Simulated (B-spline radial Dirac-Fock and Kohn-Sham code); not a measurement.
## The N5-O23O23 Auger spectrum of Es⁴⁺

System: Es⁴⁺ in the configuration [Rn] 5f9, inside a Watson sphere of charge -4 and radius 1.6 Å (a model of the Madelung potential; inside it an electron's potential energy is raised by 36.0 eV).

The computed values come from a radial B-spline solver: Dirac-Fock energy differences between relaxed states, corrected for Breit and QED terms. The two-hole levels come from diagonalising the Coulomb interaction among the jj configurations; intensities are independent-particle Coulomb rates. Kinetic energies are from the vacuum level. The model has no electron correlation. Open outer shells are spectators and are not coupled to the holes.

```
kinetic energy (eV)  J  leading jj holes (weight)  leading LS term (weight)
              208.6  0                O2O2 (1.00)                ³P0 (0.64)
              300.1  2                O2O3 (1.00)                ¹D2 (0.69)
              303.2  1                O2O3 (1.00)                ³P1 (1.00)
              386.0  0                O3O3 (1.00)                ¹S0 (0.64)
              392.1  2                O3O3 (1.00)                ³P2 (0.69)
```

The intensity is shared as follows: 300.1 eV 69.3 %, 392.1 eV 19.2 %, 208.6 eV 6.9 %, 303.2 eV 2.7 %, 386.0 eV 1.8 %.

The strongest line, by its leading LS label ¹D2, lies at 300.1 eV. The mean weight of the leading component is 1.00 in jj and 0.73 in LS coupling, so jj labels describe these levels better.
